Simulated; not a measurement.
Values are calculated unless marked as measured or tabulated.
Species: Ce IV. Configuration: [Xe] 5f1 (not the ground configuration).

Code: a radial shooting solver on a logarithmic mesh with Libxc functionals. Model: Dirac Kohn-Sham, BLYP, spin-unpolarised, spherical densities, point nucleus; open shells fill j = l - 1/2 first.

Energy parts (hartree):
| part | energy |
|---|---|
| total | -8863.7496 |
| kinetic | 9511.2422 |
| electron-nucleus | -21518.0140 |
| Hartree | 3352.5649 |
| exchange-correlation | -209.5427 |

Orbitals (lengths in bohr, moments of r in powers of bohr):
1s1/2: occ. 2; eigenvalue (hartree) -1480.172; <r> 0.02457; small-component weight 4.61e-02
2s1/2: occ. 2; eigenvalue (hartree) -238.0468; <r> 0.1047; small-component weight 1.00e-02
2p1/2: occ. 2; eigenvalue (hartree) -224.8266; <r> 0.08794; small-component weight 1.00e-02
2p3/2: occ. 4; eigenvalue (hartree) -208.4097; <r> 0.09415; small-component weight 9.44e-03
3s1/2: occ. 2; eigenvalue (hartree) -52.35851; <r> 0.2783; small-component weight 3.06e-03
3p1/2: occ. 2; eigenvalue (hartree) -46.76196; <r> 0.2681; small-component weight 3.01e-03
3p3/2: occ. 4; eigenvalue (hartree) -43.53713; <r> 0.2803; small-component weight 2.84e-03
3d3/2: occ. 4; eigenvalue (hartree) -33.74980; <r> 0.2514; small-component weight 2.72e-03
3d5/2: occ. 6; eigenvalue (hartree) -33.05752; <r> 0.2552; small-component weight 2.67e-03
4s1/2: occ. 2; eigenvalue (hartree) -11.66347; <r> 0.6354; small-component weight 9.53e-04
4p1/2: occ. 2; eigenvalue (hartree) -9.58087; <r> 0.6535; small-component weight 8.88e-04
4p3/2: occ. 4; eigenvalue (hartree) -8.87991; <r> 0.6803; small-component weight 8.34e-04
4d3/2: occ. 4; eigenvalue (hartree) -5.45553; <r> 0.7319; small-component weight 6.93e-04
4d5/2: occ. 6; eigenvalue (hartree) -5.33152; <r> 0.7413; small-component weight 6.79e-04
5s1/2: occ. 2; eigenvalue (hartree) -2.62340; <r> 1.462; small-component weight 2.32e-04
5p1/2: occ. 2; eigenvalue (hartree) -2.01808; <r> 1.607; small-component weight 1.93e-04
5p3/2: occ. 4; eigenvalue (hartree) -1.89975; <r> 1.673; small-component weight 1.80e-04
5f5/2: occ. 1; eigenvalue (hartree) -0.43246; <r> 4.150; small-component weight 3.42e-05
5f7/2: occ. 0; eigenvalue (hartree) -0.43163; <r> 4.161; small-component weight 3.41e-05

The highest occupied level is 5f5/2 at -11.768 eV. Summed over all electrons, <r^2> = 54.59 bohr^2, which gives a Langevin (diamagnetic) susceptibility term of -43.2 x 10^-6 cm^3/mol. The density falls to 0.001 e/bohr^3 at r = 4.47 bohr.

Timing: the calculation behind this took 0.15 s (wall time) on one thread (processor not recorded).
